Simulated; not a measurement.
Consider the substitution at a C–C bond: `CCCCCCCC#N` + `OBO` → `N#COBO` + `CCCCCCC`.

Computed with an electronic-structure code on PBE0-D4/def2-TZVP structures; ΔE is electronic, products minus reactants. CCSD(T)/CBS is the MP2 limit (def2-TZVPP, def2-QZVPP) plus CCSD(T) − MP2 in def2-TZVPP, frozen cores. This one scheme is used for every species. DFT in def2-TZVPP. B3LYP here is the variant with VWN-RPA as its local correlation; programs differ in this. Each species was taken in one conformer, which may not be the lowest.

Question: Is it downhill or uphill in electronic energy at CCSD(T)/CBS, and by how much? (Estimate.)

Answer: The calculation gave: Uphill: ΔE = +99.7 kJ/mol.

Question: What do these levels give: PBE0-D4, B3LYP-D4, ωB97X-V, B2PLYP, r2SCAN, PBE0, B3LYP, HF/def2-TZVPP, MP2/def2-TZVPP, CCSD(T)/def2-TZVPP, HF/def2-QZVPP, CCSD/CBS(def2)? (Best estimate.)

Answer: Computed: PBE0-D4 88.4, B3LYP-D4 86.8, ωB97X-V 90.8, B2PLYP 91.1, r2SCAN 86.0, PBE0 87.7, B3LYP 85.8, HF/def2-TZVPP 90.3, MP2/def2-TZVPP 100.8, CCSD(T)/def2-TZVPP 96.4, HF/def2-QZVPP 90.1, CCSD/CBS(def2) 100.1 kJ/mol.

Largest T1 diagnostic among the species: 0.015.

From PBE to PBE0 (25 % exact exchange), in def2-TZVPP and without D4, ΔE moves by +4.3 kJ/mol. In def2-TZVPP, CCSD(T) changes the Hartree–Fock value by +6.2 kJ/mol (the triples alone add −0.4 kJ/mol) and MP2 changes it by +10.5 kJ/mol.

Wall times of runs on species here (6 to 24 atoms): PBE0-D4/def2-TZVPP single point (4 runs), 1.7 to 16 s each on 2 to 5 threads, plus one NVIDIA H100 GPU for 2 of the runs; PBE0-D4/def2-TZVP vibrational analysis, 87 s on 2 threads. They ran on AMD EPYC 7R13 or Arm Neoverse V1 (where recorded). Some hosts and some GPUs were shared with other jobs. The program was a development build.
